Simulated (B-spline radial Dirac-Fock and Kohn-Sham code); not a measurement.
# How the settings move the core levels of Fr⁴⁺

ΔSCF core binding energies without Breit or QED terms, calculated with a radial atomic solver. Keys: rel is the Hamiltonian (dirac, or spin-free x2c and nr, where L3 and M5 stand for the whole 2p and 3d shells), method is hf or an exchange,correlation pair (spin-unpolarised, also for the hole states), nuc the nuclear model, radius_factor scales its radius, rmax is the box in bohr, h the logarithmic mesh step, order the B-spline order, points the quadrature points per cell, c_factor scales the speed of light, and damp, ndamp, maxit and tol steer the iteration. The run stops when the commutator error falls below 10·tol·max(1, Z/10), or the numerical noise floor, and the energy has settled to about 1e-8 Ha; the virial ratio is −V/T.

Base input:

```json
{"items": [{"Z": 87, "q": 4, "cfg": [[1, 0, 2], [2, 0, 2], [2, 1, 6], [3, 0, 2], [3, 1, 6], [3, 2, 10], [4, 0, 2], [4, 1, 6], [4, 2, 10], [4, 3, 14], [5, 0, 2], [5, 1, 6], [5, 2, 10], [6, 0, 2], [6, 1, 3]], "A": 223, "rrms": 5.6951, "do": "settings", "holes": ["K", "L3", "M5"],
  "settings": [{"rel": "dirac", "method": "hf", "nuc": "fermi", "radius_factor": 1.0, "rmax": 45.0, "h": 0.3, "order": 8, "points": 10, "c_factor": 1.0, "maxit": 60, "damp": 0.5, "ndamp": 3, "tol": 1e-08}]}]}
```

The ground state converged in 10 iterations, with total energy -24304.35430 Ha, virial ratio 1.84038 and highest orbital energy -50.56 eV. ΔSCF binding energies: K (1s) 101780.0 eV, L3 (2p3/2) 15123.1 eV, M5 (3d5/2) 3050.6 eV.

Changes from the base run:

```csv
changed setting,Δ total energy (Ha),Δ K (eV),Δ L3 (eV),Δ M5 (eV),iterations
c_factor = 0.8,?,?,?,?,?
radius_factor = 1.2,+3.30883,-35.64,+0.21,+0.05,10
"method = "rpbe,pbe"",-10.97208,+73.91,-52.80,-24.14,10
rel = "nr"; h = 0.4; damp = 0.2,+1832.01041,-11776.91,-126.35,+83.61,9
h = 0.4,+0.03014,+0.07,+0.07,+0.07,10
damp = 0.2,0.00000,0.00,0.00,0.00,9
rel = "nr"; nuc = "sphere"; damp = 0.2,+1831.98657,-11776.93,-126.38,+83.57,9
```

Question: What does the change c_factor = 0.8 do?

Answer: The total energy moves by -1563.49685 Ha and the binding energies by K +10224.83 eV, L3 +24.92 eV, M5 -61.13 eV; the run takes 10 iterations.
